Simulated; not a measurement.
Reaction (redistribution): `C[Se][SnH3]` + `NC[Se][SiH3]` → `C[Se][Se][SiH3]` + `N[CH2][SnH3]`

Gas-phase electronic energies from the program, PBE0-D4/def2-TZVP geometries. CBS: MP2 limit from def2 TZ/QZ plus the TZ coupled-cluster correction, frozen cores. DFT in def2-TZVPP. Elements past krypton have def2 core potentials. For Se, Sn outer-core shells are correlated without core-valence functions, which leaves a few kJ/mol of doubt a bond. Scalar relativity is left out up to krypton. One conformer a species, not always the lowest.

```csv
level,ΔE (kJ/mol)
PBE-QIDH,54.5
HF/def2-TZVPP,59.0
```

**Question.** What does CCSD(T)/CBS give? (Estimate.)

**Answer.** The calculation gave: +51.5 kJ/mol. The listed levels differ from it by 3.0, 7.5 kJ/mol.

Largest T1 diagnostic among the species: 0.012.

From BLYP to BHLYP (50 % exact exchange), in def2-TZVPP and without D4, ΔE moves by +10.3 kJ/mol. At CCSD(T), def2-SVP lies +10.5 kJ/mol from the extrapolated value and def2-TZVPP −0.6 kJ/mol. In def2-TZVPP, CCSD(T) changes the Hartree–Fock value by −8.2 kJ/mol (the triples alone add −0.9 kJ/mol) and MP2 changes it by −5.9 kJ/mol.

CCSD(T)/CBS has its own doubt, a few kJ/mol and more with outer-core shells, so smaller differences from it don't rank the levels.

Wall-clock times of runs on species here (9 to 11 atoms): PBE0-D4/def2-TZVPP single point (4 runs), 2.6 to 4.1 s each; CCSD(T)/def2-TZVPP single point (4 runs), 1.8 to 4.2 min each. They ran on 2 to 4 threads of Arm Neoverse V1 or Arm Neoverse V2 (where recorded). Some hosts were shared, so the times are rough. The program was a development build.
